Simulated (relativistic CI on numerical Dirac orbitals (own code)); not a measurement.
## Electric-dipole transitions in Ra23+

Method of calculation: Dirac-Coulomb-Breit CI, separate exchange-only KLI orbitals for each configuration, model QED, unscaled Slater integrals (own radial code, finite nucleus).

Configurations in the expansion (outside the closed core [Kr] 4d10): 4f¹⁴5s²5p³, 4f¹⁴5s5p⁴, 4f¹⁴5s²5p²5d, 4f¹⁴5s5p³5d, 4f¹⁴5s²5p²5f, 4f¹³5s²5p⁴, 4f¹⁴5s5p³5f, 4f¹⁴5s²5p²5g, 4f¹⁴5p⁴5d, 4f¹⁴5s²5p²6s, 4f¹⁴5s5p²5d², 4f¹⁴5s5p³5g, 4f¹⁴5s²5p5d5f, 4f¹⁴5s²5p²6p, 4f¹³5s²5p³5d, 4f¹⁴5p⁴6s, 4f¹⁴5s5p³6s, 4f¹⁴5s²5p²6d, 4f¹⁴5s5p²5d6s, 4f¹⁴5s²5p5f6s, 4f¹⁴5p⁵, 4f¹³5p⁶, 4f¹⁴5s²5p5d², 4f¹⁴5s²5d³, 4f¹⁴5s5p5d³, 4f¹⁴5s²5d²5f, 4f¹⁴5s5p5d²5f, 4f¹⁴5p³5d², 4f¹⁴5p²5d³, 4f¹⁴5p²5d²5f, 4f¹³5p⁴5d², 4f¹⁴5s²5p5f², 4f¹⁴5s²5d5f², 4f¹⁴5s5p5d5f², 4f¹⁴5s²5f³, 4f¹⁴5s5p5f³, 4f¹⁴5s²5p5d6s, 4f¹⁴5s²5d²6s, 4f¹⁴5s5p5d²6s, 4f¹⁴5s²5d5f6s, 4f¹⁴5s5p5d5f6s, 4f¹⁴5p⁴5f, 4f¹³5p⁵5f, 4f¹⁴5s5p²5d5f, 4f¹⁴5p²5d5f², 4f¹⁴5s²5p6s², 4f¹⁴5s²5d6s², 4f¹⁴5s5p5d6s², 4f¹⁴5s²5f6s², 4f¹⁴5s5p5f6s². Double excitations out of closed p, d and f shells are left out; levels of such configurations are missing from the list, as are those of other unlisted configurations, and high levels can miss mixing partners. These lack a partner that the ground configuration has and come out too high: 4f¹³5s²5p³5d, 4f¹⁴5s²5p²5g, 4f¹⁴5s5p³5g, 4f¹⁴5s²5p²6p, 4f¹⁴5s²5p²6d.

```csv
λ vac (nm),Lower,Upper,A (s⁻¹),gf,Branching (%)
8.2802,4f¹⁴5s²5p²5d ²D3/2 [5],4f¹⁴5s²5p5d² ⁴F°3/2 [89],1.39e+12,5.70e+00,98.8
8.4142,4f¹⁴5s²5p³ ²P°3/2 [1],4f¹⁴5s²5p²5d ²D3/2 [19],1.13e+12,4.79e+00,100.0
8.4269,4f¹⁴5s5p⁴ ⁴P5/2 [7],4f¹⁴5s5p³5d ⁴D°7/2 [108],7.41e+11,6.31e+00,94.2
8.4353,4f¹⁴5s²5p³ ²P°3/2 [1],4f¹⁴5s²5p²5d ²D5/2 [18],6.26e+11,4.01e+00,97.5
8.4401,4f¹⁴5s²5p³ ⁴S°3/2 [2],4f¹⁴5s²5p²5d ²D3/2 [42],6.55e+11,2.80e+00,70.9
8.4663,4f¹⁴5s²5p³ ²D°5/2 [3],4f¹⁴5s²5p²5d ²F7/2 [50],3.86e+11,3.31e+00,100.0
8.4899,4f¹⁴5s5p⁴ ⁴P5/2 [7],4f¹⁴5s5p³5d ⁴P°5/2 [104],8.73e+11,5.66e+00,97.2
8.5561,4f¹⁴5s²5p³ ²D°5/2 [3],4f¹⁴5s²5p²5d ²F7/2 [47],4.38e+11,3.85e+00,100.0
8.6060,4f¹⁴5s²5p³ ²D°5/2 [3],4f¹⁴5s²5p²5d ²D5/2 [45],4.70e+11,3.13e+00,57.9
8.6242,4f¹⁴5s5p⁴ ⁴P5/2 [8],4f¹⁴5s5p³5d ⁴D°7/2 [117],5.90e+11,5.26e+00,86.4
8.8889,4f¹⁴5s²5p²5d ²D3/2 [5],4f¹⁴5s²5p5d² ⁴G°5/2 [73],5.84e+11,4.15e+00,96.0
9.7125,4f¹⁴5s²5p²5d ²F5/2 [11],4f¹⁴5s²5p²5f ⁴G°7/2 [146],5.95e+11,6.73e+00,69.1
10.100,4f¹⁴5s²5p²5d ²D3/2 [5],4f¹⁴5s²5p²5f ²F°5/2 [65],4.76e+11,4.37e+00,91.0
10.820,4f¹⁴5s²5p²5d ²F7/2 [23],4f¹⁴5s²5p²5f ²G°9/2 [161],6.36e+11,1.12e+01,85.3
11.039,4f¹⁴5s²5p³ ²D°5/2 [3],4f¹⁴5s5p⁴ ²D5/2 [27],3.87e+11,4.25e+00,91.9
11.067,4f¹⁴5s5p⁴ ⁴P5/2 [8],4f¹⁴5s²5p²5f ²F°7/2 [70],4.26e+11,6.26e+00,84.2
11.070,4f¹⁴5s²5p³ ²P°3/2 [6],4f¹⁴5s²5p²5d ²D5/2 [63],7.06e+11,7.78e+00,96.7
11.223,4f¹⁴5s²5p³ ⁴S°3/2 [2],4f¹⁴5s²5p²5d ²F5/2 [24],4.62e+11,5.23e+00,81.5
11.576,4f¹⁴5s²5p³ ²P°3/2 [1],4f¹⁴5s5p⁴ ⁴P5/2 [8],1.98e+11,2.39e+00,96.3
11.596,4f¹⁴5s²5p³ ²D°5/2 [3],4f¹⁴5s²5p²5d ²F7/2 [23],3.26e+11,5.26e+00,100.0
```

Terms are leading LS components. Brackets give the number of a level in order of energy, since labels repeat. The list gives strong lines, with weight on those to low levels, without lines whose two gauges differ by over a factor of 2.5, among the lowest 400 of 10163 levels, so that lines to higher ones, which can be the strongest, are missing. Levels whose partners in the same complex of configurations lie outside the list can be far off, and so can their lines. Rates are taken at the computed energies, electric ones in the length gauge.

At this charge energies of transitions that change n are usually good to better than 1 %, and those within a shell (Δn = 0) to a few per cent.

Task: From the table, what is the radiative lifetime of 4f¹⁴5s²5p5d² ⁴F°3/2?

Result: The listed rates from this level add up to about 1.39e+12 s⁻¹, 99 % of its decay; with all channels τ = 7.13e-13 s.

LS names give the leading component of a level, which can be under half, so a name can repeat, a term be missing and a line seem to break the LS rules.

Time and hardware: the calculation behind this needed 24 s on one thread of Intel Xeon Platinum 8259CL (Skylake/Cascade Lake). The host was shared with other jobs, which can slow a run.
